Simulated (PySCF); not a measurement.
# A survey of 17O NMR shifts

Single conformer, in vacuum, rapidly exchanging positions averaged, non-relativistic Hamiltonian. Structure optimised with GFN2-xTB; GIAO PBE0/pcSseg-1 shieldings; PySCF 2.14.0 with density-fitted response routines.

Shieldings were converted by a linear fit to measured shifts: 17O (scatter 10.7 ppm rms, 12.2 ppm with the 3 outliers that the fit left out vs liquid water, solution or neat liquid). A few per cent of atoms miss by over 2 rms, more outside the fitted compound classes.

(1) Give the 17O shifts of `C=C[C@@H](Cl)[C@H](F)C(=O)O`, `CC(=O)/C=C(\Cl)OCF`.

(2) Match the shifts 627.8, 593.6, 115.9, 62.1 ppm to `C=C[C@@H](Cl)[C@@](C)(F)C=O`, `C=CN=C=O`, `C=CC[C@@H]1O[C@@]1(F)CCl`, `CC(=O)C#N`.

Results:

(1) 
```
                                                       compound               environment  δ (ppm)
[CH2:1]=[CH:2][C@@H:3]([Cl:4])[C@H:5]([F:6])[C:7](=[O:8])[OH:9]       O8: carbonyl oxygen    355.6
[CH2:1]=[CH:2][C@@H:3]([Cl:4])[C@H:5]([F:6])[C:7](=[O:8])[OH:9]  O9: acid hydroxyl oxygen    163.2
    [CH3:1][C:2](=[O:3])/[CH:4]=[C:5](\[Cl:6])[O:7][CH2:8][F:9]         O3: ketone oxygen    548.7
    [CH3:1][C:2](=[O:3])/[CH:4]=[C:5](\[Cl:6])[O:7][CH2:8][F:9]          O7: ether oxygen    133.9
```

(2) 627.8: CC(=O)C#N (carbonyl oxygen of an acyl cyanide); 593.6: C=C[C@@H](Cl)[C@@](C)(F)C=O (aldehyde oxygen); 115.9: C=CN=C=O (carbonyl oxygen); 62.1: C=CC[C@@H]1O[C@@]1(F)CCl (ether oxygen).

In solution the two oxygens of a carboxylic acid give one averaged line by proton exchange, and hydrogen bonding shields acid and N–H amide carbonyl oxygens by tens of ppm; neither is in these numbers.

Run times: 6 timed runs behind this (PBE0/pcSseg-1 NMR shielding; inputs of 8 to 17 atoms) took 4.6 to 42 s of wall time each (median 31 s), on one thread of Arm Neoverse V1 or Arm Neoverse V2 (where recorded). Some hosts were shared with other jobs, which can slow a run.
